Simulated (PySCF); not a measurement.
H6B2, singlet, at a GFN2-xTB geometry; WB97X/def2-SVP (PySCF).

The PySCF input:
```python
from pyscf import gto, scf, dft

mol = gto.Mole()
mol.atom = '''
    B     0.90405671    0.00013343   -0.00128492
    B    -0.90405671   -0.00013343    0.00128492
    H    -0.00015442    0.95045980   -0.00994557
    H     1.51159528    0.01074595    1.00347935
    H     1.50873984   -0.01030016   -1.00777209
    H     0.00015442   -0.95045980    0.00994557
    H    -1.50873984    0.01030016    1.00777209
    H    -1.51159528   -0.01074595   -1.00347935
'''
mol.basis = 'def2-svp'
mol.verbose = 3
mol.build()

mf = dft.RKS(mol)
mf.xc = 'wb97x'
mf.grids.atom_grid = (50, 194)
mf.kernel()
mf.analyze()
```

Task: Write the output that PySCF gives for this input, abridged.

Result: 
```
converged SCF energy = -53.2143185010703
**** MO energy ****
MO #1   energy= -6.870270180947    occ= 2
MO #2   energy= -6.87013807625303  occ= 2
MO #3   energy= -0.790814501698303 occ= 2
MO #4   energy= -0.581482184432433 occ= 2
MO #5   energy= -0.521943345441572 occ= 2
MO #6   energy= -0.492308417824992 occ= 2
MO #7   energy= -0.489587358233197 occ= 2
MO #8   energy= -0.431022485556756 occ= 2
MO #9   energy= 0.0478782967242974 occ= 0
MO #10  energy= 0.162079879172388  occ= 0
MO #11  energy= 0.210849014821204  occ= 0
MO #12  energy= 0.222184545489706  occ= 0
MO #13  energy= 0.233373641258787  occ= 0
MO #14  energy= 0.252028318650175  occ= 0
MO #15  energy= 0.274670403376292  occ= 0
MO #16  energy= 0.332595602202678  occ= 0
 ** Mulliken atomic charges  **
charge of    0B =     -0.16977
charge of    1B =     -0.16977
charge of    2H =      0.12919
charge of    3H =      0.02029
charge of    4H =      0.02029
charge of    5H =      0.12919
charge of    6H =      0.02029
charge of    7H =      0.02029
Dipole moment(X, Y, Z, Debye): -0.00000, -0.00000, -0.00000
```
